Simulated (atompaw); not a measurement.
## Pseudopotential generation for Ag: PAW (atompaw), PBE, scalar-relativistic.

atompaw 4.2.0.5 was run on this input:

```
Ag 47
GGA-PBE scalarrelativistic loggrid 1500 logderivrange -3 5 201
5 5 4 0 0 0
5 0 0.75
5 1 0.25
0 0 0
c
c
c
c
v
c
c
c
v
c
v
2
3.00 2.60 2.40 1.60
y
0.75
n
y
1.25
n
y
0.05
n
custom rrkj vanderbiltortho sinc
bessel
3.00
2.15
3.00
3.00
3.00
2.15
PWSCFOUT
UPFDX 0.0125d0 UPFXMIN -7.d0 UPFZMESH 47.d0
END
```

Command:

```bash
atompaw < Ag.input > Ag.log
```

Resulting log (summary file):

```
Completed calculations for Ag (AE)

 Exchange-correlation type: GGA, Perdew-Burke-Ernzerhof

 Radial integration grid is logarithmic
 r0 =   1.8425370E-04 h =   8.6599239E-03   n =      1500 rmax =   8.0000000E+01

 Scalar relativistic calculation

 AEatom converged in  33 iterations
   nz     =  47.00
   delta  =       4.858662486983E-16

 All Electron Orbital energies:
  n  l      occupancy      energy
  1  0      2.0000000E+00 -1.8617947E+03
  2  0      2.0000000E+00 -2.7415518E+02
  3  0      2.0000000E+00 -5.0292675E+01
  4  0      2.0000000E+00 -7.0277968E+00
  5  0      7.5000000E-01 -3.5261995E-01
  2  1      6.0000000E+00 -2.4590864E+02
  3  1      6.0000000E+00 -4.1015356E+01
  4  1      6.0000000E+00 -4.3465833E+00
  5  1      2.5000000E-01 -7.6372669E-02
  3  2      1.0000000E+01 -2.6387859E+01
  4  2      1.0000000E+01 -5.8828754E-01

 Total energy
   Total                    :   -10632.00171632450474

 ---
 Completed calculations for Ag (SC)

 Exchange-correlation type: GGA, Perdew-Burke-Ernzerhof

 Radial integration grid is logarithmic
 r0 =   1.8425370E-04 h =   8.6599239E-03   n =      1500 rmax =   8.0000000E+01

 Scalar relativistic calculation

 SCatom converged in   4 iterations
   nz     =  47.00
   delta  =       4.208636204692E-17

 Valence Electron Orbital energies:
  n  l      occupancy      energy
   5  0      7.5000000E-01 -3.5261995E-01
   5  1      2.5000000E-01 -7.6372669E-02
   4  2      1.0000000E+01 -5.8828754E-01

 Total energy
   Total                    :   -10632.00171632617821
   Valence                  :     -355.08504427640275

 PAW parameters:
       lmax =            2
         rc =    3.0037348071177075
        irc =         1121
   rc_shape =    2.6150639483600138
    rc_vloc =    2.4189741022901297
    rc_core =    1.6100880071785260
   Vloc: truncated form - Vps(r)=A.sin(qr)/r for r<rc
   Projector type: RRKJ pseudization + Vanderbilt ortho.
   Sinc^2 compensation charge shape zeroed at   2.6151E+00

 Number of basis functions     6
 No.   n  nodes  l      Energy         Cp coeff         Occ
  1    5    4    0   -0.3526199E+00 -0.2365464E+02  0.7500000E+00
  2  999    5    0    0.7500000E+00 -0.1850715E-01  0.0000000E+00
  3    5    3    1   -0.7637267E-01  0.1901934E+03  0.2500000E+00
  4  999    4    1    0.1250000E+01  0.1331666E+01  0.0000000E+00
  5    4    1    2   -0.5882875E+00 -0.3285745E+01  0.1000000E+02
  6  999    2    2    0.5000000E-01 -0.5890048E+00  0.0000000E+00

 Eigenvalues of overlap operator (in the basis of projectors):
    1        4.52567957E-04
    2        6.70415588E-02
    3        1.82486226E+00
    4        2.66260063E+01
    5        8.24371016E+01
    6        7.50970445E+02

 Orbital leakage outside PAW augmentation regions
   orb  is_core?  %out_of_sphere
   1 0    T           0.00
   2 0    T           0.00
   3 0    T           0.00
   4 0    T           0.00
   5 0    F          47.18
   2 1    T           0.00
   3 1    T           0.00
   4 1    T           0.03
   5 1    F          83.96
   3 2    T           0.00
   4 2    F           3.23

 Summary of PAW energies
   Total valence energy     :   -355.08460065855786
   Smooth energy            :      0.82089630462247
   One center               :   -355.90549696318033
   Smooth kinetic           :      6.49609690372420
   Vloc energy              :      0.57438868387450
   Smooth exch-corr         :     -7.13828616171028
   One-center xc            :   -290.99200582307589
```

The run took about 8.6 s on one core of a shared server CPU.
